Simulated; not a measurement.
Neutral bohrium, 107 electrons, occupied as [Rn] 5f14 6d5 7s2.

Calculated with a radial shooting solver on a logarithmic mesh with Libxc functionals: Dirac Kohn-Sham, BLYP, spin-unpolarised, spherical densities, finite nucleus; open shells fill j = l - 1/2 first; Fermi nuclear charge, rms radius 5.97 fm (estimated from 0.836 A^(1/3) + 0.57 fm).

Energy parts (eV):
total: -1137283.83
kinetic: 1547440.95
electron-nucleus: -3079414.53
Hartree: 412169.51
exchange-correlation: -17479.76

Orbitals (lengths in bohr, moments of r in powers of bohr; r(90%) holds 90 % of the orbital's charge):
orbital  occ.  eigenvalue (eV)  r(90%)  small-component weight
1s1/2       2        -169257.8  0.0202                1.83e-01
2s1/2       2        -33634.77  0.0706                4.47e-02
2p1/2       2        -32695.96  0.0600                4.52e-02
2p3/2       4        -24303.74  0.0767                3.52e-02
3s1/2       2        -8886.027   0.172                1.56e-02
3p1/2       2        -8434.290   0.164                1.57e-02
3p3/2       4        -6426.758   0.195                1.27e-02
3d3/2       4        -5717.762   0.173                1.26e-02
3d5/2       6        -5355.377   0.181                1.20e-02
4s1/2       2        -2463.397   0.357                6.01e-03
4p1/2       2        -2246.267   0.355                5.92e-03
4p3/2       4        -1685.120   0.412                4.79e-03
4d3/2       4        -1345.296   0.411                4.56e-03
4d5/2       6        -1250.420   0.426                4.32e-03
4f5/2       6        -803.1554   0.412                3.97e-03
4f7/2       8        -775.8064   0.419                3.86e-03
5s1/2       2        -602.4908   0.700                2.20e-03
5p1/2       2        -508.3148   0.721                2.09e-03
5p3/2       4        -353.9142   0.839                1.64e-03
5d3/2       4        -216.4688   0.917                1.40e-03
5d5/2       6        -194.1090   0.957                1.31e-03
5f5/2       6         -36.7557    1.26                8.55e-04
5f7/2       8         -32.6745    1.30                8.17e-04
6s1/2       2         -95.6459    1.50                5.87e-04
6p1/2       2         -64.5984    1.64                4.95e-04
6p3/2       4         -37.0679    2.03                3.29e-04
6d3/2       4          -4.8865    3.36                1.43e-04
6d5/2       1          -3.3078    3.79                1.17e-04
7s1/2       2          -6.9312    4.33                7.10e-05

The highest occupied level is 6d5/2 at -3.308 eV. The density falls to 0.001 e/bohr^3 at r = 4.73 bohr. The electron density at the nucleus is 2.245e+07 e/bohr^3. Summed over all electrons, <r^2> = 84.74 bohr^2, which gives a Langevin (diamagnetic) susceptibility term of -67.1 x 10^-6 cm^3/mol.

Time and hardware: the calculation behind this took 0.23 s of wall time on one thread (processor not recorded).
